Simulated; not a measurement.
Program: an electronic-structure code.

Input file:

```yaml
crystal:
  periodic: [false, false, false]
  atoms:
    - { symbol: C, position_ang: [0.598827, 1.220905, 0.525158] }
    - { symbol: O, position_ang: [0.093723, 0.194047, 0.085141] }
    - { symbol: Mg, position_ang: [-0.705004, -1.435349, -0.617028] }
    - { symbol: Br, position_ang: [-1.647838, -3.361978, -1.446705] }
    - { symbol: H, position_ang: [1.460522, 1.688617, 0.009307] }
    - { symbol: H, position_ang: [0.199769, 1.693768, 1.444137] }
total_charge: 1
magnetization:
  spin_polarized: true
basis:
  gaussian: { orbitals: def2-SVP }
hamiltonian:
  xc: b3lyp
neb:
  order_check: false
  images: 5
  f_tol: 0.05
  max_iterations: 6
  final_atoms:
    - { symbol: H, position_ang: [-0.44358192, 0.96326332, 1.45340058] }
    - { symbol: H, position_ang: [1.43877792, 1.0181373, -0.62684586] }
    - { symbol: Br, position_ang: [-1.32045767, -2.97971772, -1.44312618] }
    - { symbol: Mg, position_ang: [-0.6626774, -1.09025734, -0.32120732] }
    - { symbol: O, position_ang: [-0.01936665, 0.62177763, 0.63658166] }
    - { symbol: C, position_ang: [1.00730473, 1.46680681, 0.30120711] }
  initial_path: idpp
```

Run as:

```bash
$ dft run input.yaml --threads 2 --pin off --max-ram 3072MiB --backend cpu --events-out ev --progress --plain --runs-dir out
```

Problem. What happens when this is run?

Solution. The input was rejected before any iteration.

```
Error: 6 input errors — fix all and re-run
  1. invalid value for `neb.final_atoms`: atom 0 is H but atom 0 of crystal.atoms is C — the final endpoint must list the same atoms in the same order
  2. invalid value for `neb.final_atoms`: atom 1 is H but atom 1 of crystal.atoms is O — the final endpoint must list the same atoms in the same order
  3. invalid value for `neb.final_atoms`: atom 2 is Br but atom 2 of crystal.atoms is Mg — the final endpoint must list the same atoms in the same order
  4. invalid value for `neb.final_atoms`: atom 3 is Mg but atom 3 of crystal.atoms is Br — the final endpoint must list the same atoms in the same order
  5. invalid value for `neb.final_atoms`: atom 4 is O but atom 4 of crystal.atoms is H — the final endpoint must list the same atoms in the same order
  6. invalid value for `neb.final_atoms`: atom 5 is C but atom 5 of crystal.atoms is H — the final endpoint must list the same atoms in the same order
```

Time and hardware: the B3LYP/def2-SVP path search behind this (6 atoms in its input) lasted 0.03 s of wall time on 2 threads of Arm Neoverse V1. The host was shared, and the program was a development build.
